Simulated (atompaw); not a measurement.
**Before and after: PAW (atompaw) potential for Ac**

atompaw 4.2.0.5 input, output lines left out:

```
Ac 89
GGA-PBE scalarrelativistic loggrid 2001 logderivrange -5 5 251
7 7 6 5 0 0
7 0 1
7 1 1
6 2 1
5 3 0
0 0 0
c
c
c
c
c
v
v
c
c
c
c
v
v
c
c
c
v
c
v
3
3.00 3.00 2.35 1.90
n
n
y
1.5
n
y
2.75
n
custom polynom vanderbiltortho besselshape
4 -0.5 vpsmatchnc
2.95
3.00
2.75
3.00
3.00
3.00
2.35
2.35
```

Change: local potential vpsmatchnc scheme with l = 4 at -0.5 Ry, radius 2.58 bohr.

Cutoffs: the cutoffs (Ry, on a coarse ladder) from which the occupation-weighted sum of valence levels, in a spherical-Bessel basis at the reference potential, stays within 10 and 1 mRy of its value at 400 Ry; they do not see the model core or the augmentation charge, which bear on the density cutoff.

Q: What does the change do?

A: The potential gets neither clearly harder nor softer (10 Ry and 15 Ry → 10 Ry and 15 Ry); the bound ghosts move from p, s to s. A state that the projectors do not describe sees the local part alone, so a deeper or shallower local part can create or remove a ghost.

| quantity | base | changed |
| --- | --- | --- |
| cutoff, loose | 10 Ry | 10 Ry |
| cutoff, tight | 15 Ry | 15 Ry |
| bound ghosts | s, p | s |
| s: phases at 3.01 bohr within 0.05 rad from the reference energy up to (Ry; the scan ends near 5) | 4.1 | 4.7 |
| p: phases at 3.01 bohr within 0.05 rad from the reference energy up to (Ry; the scan ends near 5) | 1.2 | 0.9 |
| d: phases at 3.01 bohr within 0.05 rad from the reference energy up to (Ry; the scan ends near 5) | 3.3 | 3.4 |
| f: phases at 3.01 bohr within 0.05 rad from the reference energy up to (Ry; the scan ends near 5) | to the end of the scan | to the end of the scan |
| lowest overlap eigenvalue by channel | s 0.60, p 0.84, d 0.95, f 0.91 | s 0.65, p 0.84, d 0.95, f 0.91 |

Base: The cutoffs count occupied waves only; the empty 5f level needs 18 Ry at the loose tolerance. Changed file: The cutoffs count occupied waves only; the empty 5f level needs 18 Ry at the loose tolerance. A true bound ghost makes a file unfit for plane-wave use even where its test errors are small: the radial tests pick states by their node count and pass the ghost by. The cutoffs see the waves, projectors and local potential, not the compensation charge or the core.

Time and hardware: of two timed runs behind this, the shorter took 13 s of wall time and the longer 14 s, on one thread (processor not recorded).
